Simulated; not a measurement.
Species: Cr23+. Configuration: 1s1 (the NIST ground configuration).

All-electron calculation, scalar-relativistic Kohn-Sham, r2SCAN, spin-polarised, spherical densities, finite nucleus; open shells are filled with parallel spins first; meta-GGA in the generalised Kohn-Sham scheme; Fermi nuclear charge, rms radius 3.6452 fm. Program: a radial shooting solver on a logarithmic mesh with Libxc functionals.

Energy parts (eV):
| part | energy |
|---|---|
| total | -7898.179 |
| kinetic | 8022.406 |
| electron-nucleus | -15920.478 |
| Hartree | 206.387 |
| exchange-correlation | -206.495 |

Orbitals (lengths in bohr, moments of r in powers of bohr; r(90%) holds 90 % of the orbital's charge):
1s up: occ. 1; eigenvalue (eV) -7761.641; r(90%) 0.110
2p up: occ. 0; eigenvalue (eV) -1808.487; r(90%) 0.337

The highest occupied level is 1s up at -7761.6 eV. The density falls to 0.001 e/bohr^3 at r = 0.32 bohr. Spin moment in Bohr magnetons: 1. For comparison, the ionisation energy in NIST's Atomic Spectra Database is 7894.8 eV (theoretical). In exact Kohn-Sham theory the highest level is minus the ionisation energy, but local and semilocal functionals leave it too shallow, through self-interaction and a potential that decays too fast; potentials with the right tail come closer. The electron density at the nucleus is 5431 e/bohr^3 (large components only). Summed over all electrons, <r^2> = 0.005121 bohr^2, which gives a Langevin (diamagnetic) susceptibility term of -0.00406 x 10^-6 cm^3/mol. The spin density at the nucleus is 5431 e/bohr^3 (1s 5431).

Cost: the run behind this needed 0.02 s of wall time on one thread (processor not recorded).
